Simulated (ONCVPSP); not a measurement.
**Pseudopotential generation for palladium (Pd): ONCV, PBEsol, scalar-relativistic.**

Input for ONCVPSP 4.0.1:

```
# ATOM AND REFERENCE CONFIGURATION
# atsym  z   nc   nv     iexc    psfile
  Pd 46.00    6    3  -116133      upf
#
#   n    l    f
    1    0    2.00
    2    0    2.00
    2    1    6.00
    3    0    2.00
    3    1    6.00
    3    2   10.00
    4    0    2.00
    4    1    6.00
    4    2    7.00
#
# PSEUDOPOTENTIAL AND OPTIMIZATION
# lmax
    3
#
#   l,   rc,      ep,       ncon, nbas, qcut
    0    0.90    0.00    4    8    7.30
    1    1.10    0.00    3    7    6.30
    2    1.75    0.00    4    9    9.60
    3    1.80    0.02    4    7    6.00
#
# LOCAL POTENTIAL
# lloc, lpopt,  rc(5),   dvloc0
    4    5    0.55   -1.00
#
# VANDERBILT-KLEINMAN-BYLANDER PROJECTORs
# l, nproj, debl
    0    1    2.00
    1    2    3.80
    2    1    1.10
    3    2    1.50
#
# MODEL CORE CHARGE
# icmod, fcfact, rcfact
    2    0.60    0.95
#
# LOG DERIVATIVE ANALYSIS
# epsh1, epsh2, depsh
   -6.00    5.00    0.04
#
# OUTPUT GRID
# rlmax, drl
    6.00    0.01
#
# TEST CONFIGURATIONS
# ncnf
    4
# nvcnf
#   n    l    f
    3
    4    0    2.00
    4    1    6.00
    4    2   10.00
#
    3
    4    0    2.00
    4    1    6.00
    4    2    9.00
#
    3
    4    0    2.00
    4    1    6.00
    4    2    8.00
#
    4
    4    0    2.00
    4    1    6.00
    4    2    9.00
    5    0    1.00
#
```

Command:

```bash
oncvpsp.x < Pd.dat > Pd.out
```

Output (shortened: citation, most of the input echo, consistency checks and plot data are left out):

```
ONCVPSP  (Optimized Norm-Conservinng Vanderbilt PSeudopotential)
scalar-relativistic version 4.0.1

#   n    l    f        energy (Ha)
    1    0    2.00    -8.8911983E+02
    2    0    2.00    -1.3113698E+02
    2    1    6.00    -1.1775099E+02
    3    0    2.00    -2.4886640E+01
    3    1    6.00    -2.0487744E+01
    3    2   10.00    -1.3497014E+01
    4    0    2.00    -4.6292381E+00
    4    1    6.00    -3.3577156E+00
    4    2    7.00    -1.5295916E+00

Reference configufation results
  iterations    23
  all-electron total energy (Ha)   -5.04106968D+03

Begin loop to  construct optimized pseudo wave functions
and semi-local pseudopoentials for all angular momenta

Calculating optimized projector #   1

 for l=   0

    Fraction of norm inside rc  0.481905
    Optimizing pswf for qcut=   7.31 a_B^-1,  ecut=  26.72 Ha
    Residual kinetic energy error=  1.71D-02 Ha

    Energy error per electron        Cutoff
         Ha          eV             Ha
         0.01000     0.27211       30.12
         0.00100     0.02721      129.77
         0.00010     0.00272      201.05
         0.00001     0.00027      227.02

   Wellstate for l =  1  n =  6
     eigenvalue =   0.4423
     asymptotic potential =   0.9423
     half-point radius =  2.3630

Calculating optimized projector #   1

 for l=   1

    Fraction of norm inside rc  0.625297
    Optimizing pswf for qcut=   6.30 a_B^-1,  ecut=  19.88 Ha
    Residual kinetic energy error=  5.44D-03 Ha

    Energy error per electron        Cutoff
         Ha          eV             Ha
         0.01000     0.27211       13.62
         0.00100     0.02721      114.88
         0.00010     0.00272      187.79

Calculating optimized projector #   2

 for l=   1

    Fraction of norm inside rc  0.022538
    Optimizing pswf for qcut=   6.30 a_B^-1,  ecut=  19.88 Ha
    Residual kinetic energy error=  7.28D-04 Ha

    Energy error per electron        Cutoff
         Ha          eV             Ha
         0.01000     0.27211       10.79
         0.00100     0.02721       15.08
         0.00010     0.00272       52.02
         0.00001     0.00027      138.48

Calculating optimized projector #   1

 for l=   2

    Fraction of norm inside rc  0.820254
    Optimizing pswf for qcut=   9.60 a_B^-1,  ecut=  46.07 Ha
    Residual kinetic energy error=  3.92D-08 Ha

    Energy error per electron        Cutoff
         Ha          eV             Ha
         0.01000     0.27211       22.86
         0.00100     0.02721       29.05
         0.00010     0.00272       34.17
         0.00001     0.00027       38.32

   Wellstate for l =  3  n =  5
     eigenvalue =   0.0200
     asymptotic potential =   0.5200
     half-point radius =  6.3928

   Wellstate for l =  3  n =  6
     eigenvalue =   1.5200
     asymptotic potential =   2.0200
     half-point radius =  3.7591

Calculating optimized projector #   1

 for l=   3

    Fraction of norm inside rc  0.133137
    Optimizing pswf for qcut=   6.00 a_B^-1,  ecut=  18.00 Ha
    Residual kinetic energy error=  3.76D-03 Ha

    Energy error per electron        Cutoff
         Ha          eV             Ha
         0.01000     0.27211       15.51
         0.00100     0.02721       32.89
         0.00010     0.00272       59.56
         0.00001     0.00027       71.33

Calculating optimized projector #   2

 for l=   3

    Fraction of norm inside rc  0.120569
    Optimizing pswf for qcut=   6.00 a_B^-1,  ecut=  18.00 Ha
    Residual kinetic energy error=  3.61D-02 Ha

    Energy error per electron        Cutoff
         Ha          eV             Ha
         0.01000     0.27211       21.45
         0.00100     0.02721       39.67
         0.00010     0.00272       67.49
         0.00001     0.00027       76.45

Construct Vanderbilt / Kleinmman-Bylander projectors

B matrix Hermiticity error, ll=   1
   1   2   -3.7837E-04

  Orthonormal projector coefficients  2.5377E+01  3.5408E+00

B matrix Hermiticity error, ll=   3
   1   2    4.7124E-05

  Orthonormal projector coefficients -1.1355E+01 -7.4910E+00

Model core correction analysis
  based on d2Exc/dn_idn_j

d2excae - all-electron derivatives

   -3.405920D-02   -3.083561D-02   -2.176451D-02
   -3.083578D-02   -2.911614D-02   -2.251751D-02
   -2.176474D-02   -2.251757D-02   -2.269585D-02

d2excps - pseudofunction derivatives with no core correction

   -3.974471D-02   -3.525444D-02   -2.456624D-02
   -3.525474D-02   -3.273354D-02   -2.445830D-02
   -2.456664D-02   -2.445840D-02   -2.405979D-02

rms 2nd derivative error    3.488998E-03

amplitude prefactor, scale prefactor
   19.5259    1.0821

d2excps - pseudofunction derivatives with core correction

   -3.550898D-02   -3.122735D-02   -2.308101D-02
   -3.122764D-02   -2.874280D-02   -2.311036D-02
   -2.308132D-02   -2.311040D-02   -2.358438D-02

rms 2nd derivative error    9.133087E-04

Pseudoatom total energy -125.477581

Diagnostic tests using Vanderbilt-Kleinman-Bylander pseudopotentials
  1 or more projectors used as specified by nproj input data

   l    rcore       rmatch      e in        delta e   norm test  slope test

   0   0.9052899   0.9327764  -4.6292381  -0.0000938   0.9999972   1.0001031

   1   1.1028616   1.1363469  -3.3577156   0.0002325   1.0001788   1.0004185
   1   1.1028616   1.1363469   0.4422844   0.0000709   1.0007244   1.0007244

   2   1.7585856   1.8119801  -1.5295916  -0.0000041   0.9999957   1.0000108

   3   1.8011730   1.8558606   0.0200000   0.0000154   1.0000896   1.0000896
   3   1.8011730   1.8558606   1.5200000   0.0000045   0.9994139   0.9994139

 Testing for bound ghosts
   n   l    E NL Schr. Eq   E Basis Diag.   E Cutoff

       0                      -26.393055    228.27  WARNING - GHOST(-)
   1   0       -4.629332       -4.627483    228.27

   2   1       -3.357483       -3.357111    182.56

   3   2       -1.529596       -1.529509    111.64

   4   3       -0.350446       -0.262881     90.77

 Testing for highly-localized positive-energy ghosts
       l    <radius>/rc     E Basis Diag.   E Cutoff

       1        0.504519        5.269344    182.56  WARNING - GHOST(+)

       3        0.577446        1.257429     90.77  WARNING - GHOST(+)

Test configuration 0

   n   l     f        eae           eps        diff
   1   0  2.0000 -889.11982682
   2   0  2.0000 -131.13697587
   2   1  6.0000 -117.75098667
   3   0  2.0000  -24.88663968
   3   1  6.0000  -20.48774425
   3   2 10.0000  -13.49701406
   4   0  2.0000   -4.62923811   -4.62933194   -9.38D-05
   4   1  6.0000   -3.35771565   -3.35748317    2.32D-04
   4   2  7.0000   -1.52959161   -1.52959569   -4.08D-06

    Total energies and differences
      AE_ref= -5.04106968D+03  AE_tst= -5.04106968D+03  dif=  0.00D+00
      PS_ref= -1.25477581D+02  PS_tst= -1.25477581D+02  dif= -5.68D-14
      PSP excitation error=  5.68D-14

Test configuration 1

psatom: WARNING lschvkbb convergence error n,l,iter=   3   2  51
ea(ii),et,emin,emax -2.019418E-01 -1.817476E-01 -1.817476E-01 -1.817476E-01
run_config: WARNING for fully non-local PS atom, stg. 1
 WARNING no output for configuration 2

Test configuration 2

   n   l     f        eae           eps        diff
   1   0  2.0000 -888.00707260
   2   0  2.0000 -130.01410424
   2   1  6.0000 -116.62875534
   3   0  2.0000  -23.77212804
   3   1  6.0000  -19.37323492
   3   2 10.0000  -12.38100870
   4   0  2.0000   -3.54989003   -3.55105881   -1.17D-03
   4   1  6.0000   -2.29351927   -2.29388630   -3.67D-04
   4   2  9.0000   -0.53720942   -0.53743730   -2.28D-04

    Total energies and differences
      AE_ref= -5.04106968D+03  AE_tst= -5.04309701D+03  dif= -2.03D+00
      PS_ref= -1.25477581D+02  PS_tst= -1.27505562D+02  dif= -2.03D+00
      PSP excitation error=  6.50D-04

Test configuration 3

   n   l     f        eae           eps        diff
   1   0  2.0000 -888.52351616
   2   0  2.0000 -130.53469542
   2   1  6.0000 -117.14904247
   3   0  2.0000  -24.29043766
   3   1  6.0000  -19.89154434
   3   2 10.0000  -12.89981102
   4   0  2.0000   -4.05659057   -4.05747085   -8.80D-04
   4   1  6.0000   -2.79408141   -2.79430835   -2.27D-04
   4   2  8.0000   -1.00399186   -1.00429097   -2.99D-04

    Total energies and differences
      AE_ref= -5.04106968D+03  AE_tst= -5.04233197D+03  dif= -1.26D+00
      PS_ref= -1.25477581D+02  PS_tst= -1.26740183D+02  dif= -1.26D+00
      PSP excitation error=  3.18D-04

Test configuration 4

psatom: WARNING lschvkbb convergence error n,l,iter=   2   0   2
ea(ii),et,emin,emax -4.040780E-01 -4.444858E-01 -4.444858E-01 -4.444858E-01
run_config: WARNING for fully non-local PS atom, stg. 2
 WARNING no output for configuration 5
```

Note: ghosts flagged at negative energy: s at -718.2 eV; GHOST(+) flagged for f at 34.2 eV, p at 143.4 eV. A true bound ghost makes a file unfit for plane-wave use.

The run took about 5.3 s on one core of a shared server CPU.
